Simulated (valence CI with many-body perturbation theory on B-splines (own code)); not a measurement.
Ra XXXIX in brief

Method: valence CI with perturbative core correlation (CI+MBPT): four valence electrons over a frozen Dirac-Fock core [Kr] 4d10, radial functions for each j: 7 s, 7 p, 7 d, 7 f, 4 g, 2 h, with the one-electron correlation potential Σ1, the two-electron term Σ2, the three-electron term Σ3, Breit, model QED; selected CI, second order for the rest (own B-spline code, finite nucleus).

The last digits are not significant, and no measured levels were compared; by estimate large intervals hold to a few tenths of a per cent, small ones and those within an open d or f shell to about a per cent. Only levels of the ground parity were solved; by the run's estimate the other parity begins above the list, which can be wrong where configurations are misplaced.

Levels are named by their leading jj configuration (3d3/2^4 stands for four electrons in 3d with j = 3/2), which in mixed levels can hold well under half, so a name can repeat and another be missing.

Rates and lifetimes use the calculated energies. Strong lines usually hold to 10 to 20 %, long lifetimes can be off by a factor of two.

(1) What is the ground level?

(2) Name the longest-lived excited levels whose lifetime is computed, and their main decay.

(3) What is the ionisation energy?

(4) How well does LS coupling describe the low levels?

Answers

(1) (4f5/2^4) J=4, composition 54 % 4f4 5I + 33 % 4f4 3H + 5 % 4f4 1G, g = 0.720.

(2) (4f5/2^4) J=2 at 43532 cm⁻¹ lives 29.5 s, mostly by E2 to (4f5/2^4) J=4.

(3) 1661.4 eV; NIST lists 1680 ± 80 eV (theoretical).

(4) Among the lowest 20 levels the leading LS term, summed over configurations, holds 45 % on average. For single configurations the figures are 45 % in LS and 85 % in jj coupling. Terms mix most in the J = 8 level at 111380 cm⁻¹, where the leading one holds 27 %.

Time and hardware: the run behind this took 2.5 min (wall time) on one thread of Arm Neoverse N1. The host was shared, so the time is rough.
